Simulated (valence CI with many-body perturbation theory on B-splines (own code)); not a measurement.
Forbidden lines of Rf⁵⁵⁺

Calculated by relativistic CI+MBPT: three valence electrons over a frozen Dirac-Fock core [Kr] 4d10, radial functions for each j: 8 s, 8 p, 9 d, 9 f, 6 g, 3 h, 2 i, with the one-electron correlation potential Σ1, the two-electron term Σ2, the three-electron term Σ3, Breit, model QED; selected CI, second order for the rest (own B-spline code, finite nucleus).

The last digits are not significant, and no measured levels were compared; by estimate large intervals hold to a few tenths of a per cent, small ones and those within an open d or f shell to about a per cent. Core correlation moves these levels by up to 9400 cm⁻¹, and in measured spectra 5 to 20 % of such shifts remained as error; rates that hang on mixing are uncertain with them. Only levels of the ground parity were solved; by the run's estimate the other parity begins above the list, which can be wrong where configurations are misplaced. The start configuration was taken from a lighter ion of the sequence.

Lines 1 to 50 of 120 in falling wavelength, among levels below 960110 cm⁻¹, chosen from the decays that carry over 1 % of a level's rate. Wavelengths and rates use the calculated energies. Electric multipoles are in the length gauge, E1 and E2 with the static RPA response of the core. Weak lines are less certain than strong ones. Lines between different terms over intervals too small for the method are left out, as are lines whose strength nearly cancels. The highest levels of a list are the least certain. Branching is blank where the lifetime is uncertain.

Levels are named by their leading jj configuration (3d3/2^4 stands for four electrons in 3d with j = 3/2), which in mixed levels can hold well under half, so a name can repeat and another be missing. Letters in brackets count levels of one name in rising energy.

```tsv
λ vac (nm)	Upper	Lower	Type	A (s⁻¹)	Branch %
361.8	(4f5/2^2 4f7/2) J=9/2 [b]	(4f5/2^2 4f7/2) J=11/2 [b]	M1	1.37e+02	1.9
300.9	(4f5/2^2 4f7/2) J=15/2	(4f5/2^2 4f7/2) J=13/2	M1	2.71e+02	100.0
212.3	(4f5/2^3) J=5/2	(4f5/2^3) J=3/2	M1	4.41e+01	93.5
195.8	(4f5/2^2 4f7/2) J=9/2 [b]	(4f5/2^2 4f7/2) J=7/2 [b]	M1	1.46e+03	20.1
179.2	(4f5/2^2 4f7/2) J=3/2 [b]	(4f5/2^2 4f7/2) J=3/2 [a]	M1	1.35e+03	1.9
161.1	(4f5/2^2 4f7/2) J=11/2 [b]	(4f5/2^2 4f7/2) J=13/2	M1	3.67e+02	3.5
157.7	(4f5/2^2 4f7/2) J=13/2	(4f5/2^2 4f7/2) J=11/2 [a]	M1	3.30e+03	99.6
145.3	(4f5/2 4f7/2^2) J=7/2 [c]	(4f5/2 4f7/2^2) J=5/2 [b]	M1	2.17e+03	1.2
144.7	(4f5/2 4f7/2^2) J=17/2	(4f5/2 4f7/2^2) J=15/2	M1	1.67e+03	1.3
112.8	(4f5/2^2 4f7/2) J=11/2 [b]	(4f5/2^2 4f7/2) J=9/2 [a]	M1	9.79e+02	9.3
92.71	(4f5/2 4f7/2^2) J=13/2 [b]	(4f5/2 4f7/2^2) J=13/2 [a]	M1	1.54e+03	1.1
91.87	(4f5/2^2 4f7/2) J=7/2 [c]	(4f5/2^2 4f7/2) J=9/2 [b]	M1	1.96e+03	3.3
85.96	(4f5/2^2 4f7/2) J=9/2 [b]	(4f5/2^2 4f7/2) J=9/2 [a]	M1	1.79e+03	24.6
83.89	(4f5/2^3) J=5/2	(4f5/2^3) J=9/2	E2	3.02e+00	6.4
79.68	(4f5/2^2 4f7/2) J=11/2 [b]	(4f5/2^2 4f7/2) J=11/2 [a]	M1	9.80e+02	9.3
78.24	(4f5/2 4f7/2^2) J=9/2 [c]	(4f5/2 4f7/2^2) J=7/2 [a]	M1	2.54e+03	
71.61	(4f5/2^2 4f7/2) J=7/2 [c]	(4f5/2^2 4f7/2) J=5/2 [b]	M1	1.44e+04	24.4
70.72	(4f5/2 4f7/2^2) J=9/2 [c]	(4f5/2 4f7/2^2) J=9/2 [a]	M1	1.67e+03	
69.50	(4f5/2 4f7/2^2) J=7/2 [b]	(4f5/2^2 4f7/2) J=7/2 [c]	M1	3.41e+04	12.6
66.92	(4f5/2 4f7/2^2) J=5/2 [c]	(4f5/2 4f7/2^2) J=5/2 [b]	M1	9.53e+03	
65.97	(4f7/2^3) J=15/2	(4f5/2 4f7/2^2) J=17/2	M1	5.30e+03	1.1
65.41	(4f5/2 4f7/2^2) J=7/2 [c]	(4f5/2 4f7/2^2) J=7/2 [a]	M1	6.70e+03	3.8
65.30	(4f5/2^2 4f7/2) J=9/2 [b]	(4f5/2^2 4f7/2) J=11/2 [a]	M1	3.38e+02	4.6
62.53	(4f5/2^2 4f7/2) J=7/2 [c]	(4f5/2^2 4f7/2) J=7/2 [b]	M1	8.74e+02	1.5
61.63	(4f5/2 4f7/2^2) J=5/2 [c]	(4f5/2 4f7/2^2) J=3/2 [b]	M1	2.64e+04	
59.71	(4f5/2^2 4f7/2) J=5/2 [a]	(4f5/2^3) J=5/2	M1	1.49e+04	8.6
59.61	(4f5/2 4f7/2^2) J=9/2 [c]	(4f5/2^2 4f7/2) J=7/2 [c]	M1	9.31e+03	
58.75	(4f5/2^2 4f7/2) J=3/2 [a]	(4f5/2^3) J=5/2	M1	9.31e+03	5.8
58.50	(4f5/2^2 4f7/2) J=7/2 [a]	(4f5/2^3) J=5/2	M1	4.20e+03	8.4
57.47	(4f5/2 4f7/2^2) J=11/2 [a]	(4f5/2^2 4f7/2) J=11/2 [b]	M1	1.16e+04	4.9
54.85	(4f5/2 4f7/2^2) J=9/2 [b]	(4f5/2^2 4f7/2) J=9/2 [b]	M1	5.81e+04	16.3
53.45	(4f5/2 4f7/2^2) J=13/2 [a]	(4f5/2^2 4f7/2) J=13/2	M1	4.33e+04	8.7
53.09	(4f5/2 4f7/2^2) J=3/2 [a]	(4f5/2^2 4f7/2) J=3/2 [b]	M1	6.74e+03	1.8
52.78	(4f5/2 4f7/2^2) J=3/2 [a]	(4f5/2^2 4f7/2) J=5/2 [b]	M1	2.15e+04	5.6
51.86	(4f5/2 4f7/2^2) J=7/2 [c]	(4f5/2^2 4f7/2) J=7/2 [c]	M1	3.67e+04	20.6
51.65	(4f5/2^2 4f7/2) J=7/2 [c]	(4f5/2^2 4f7/2) J=7/2 [a]	M1	2.58e+03	4.4
50.75	(4f5/2^2 4f7/2) J=7/2 [c]	(4f5/2^2 4f7/2) J=5/2 [a]	M1	1.71e+04	29.0
50.04	(4f5/2 4f7/2^2) J=7/2 [a]	(4f5/2^2 4f7/2) J=7/2 [b]	M1	2.87e+04	7.9
50.00	(4f5/2 4f7/2^2) J=11/2 [b]	(4f5/2^2 4f7/2) J=9/2 [b]	M1	4.27e+04	
49.74	(4f5/2 4f7/2^2) J=15/2	(4f5/2^2 4f7/2) J=15/2	M1	1.03e+05	
48.87	(4f5/2^2 4f7/2) J=7/2 [b]	(4f5/2^3) J=5/2	M1	2.05e+05	97.5
47.56	(4f5/2 4f7/2^2) J=5/2 [a]	(4f5/2^2 4f7/2) J=3/2 [b]	M1	2.39e+04	9.8
46.60	(4f5/2^2 4f7/2) J=5/2 [a]	(4f5/2^3) J=3/2	M1	1.58e+05	91.4
46.01	(4f5/2^2 4f7/2) J=3/2 [a]	(4f5/2^3) J=3/2	M1	1.52e+05	94.2
45.47	(4f5/2 4f7/2^2) J=9/2 [a]	(4f5/2^2 4f7/2) J=7/2 [a]	M1	9.18e+04	22.1
45.32	(4f7/2^3) J=15/2	(4f5/2 4f7/2^2) J=15/2	M1	1.34e+05	26.7
45.09	(4f5/2^2 4f7/2) J=11/2 [a]	(4f5/2^3) J=9/2	M1	3.14e+05	100.0
44.72	(4f5/2 4f7/2^2) J=5/2 [c]	(4f5/2 4f7/2^2) J=3/2 [a]	M1	3.31e+03	
44.46	(4f5/2^2 4f7/2) J=5/2 [b]	(4f5/2^3) J=5/2	M1	1.19e+05	59.1
44.24	(4f5/2^2 4f7/2) J=3/2 [b]	(4f5/2^3) J=5/2	M1	6.75e+04	93.8
```

Time and hardware: the run behind this took 2.2 min of wall time on one thread of Intel Xeon Platinum 8259CL (Skylake/Cascade Lake). The host was shared with other jobs, which can slow a run.
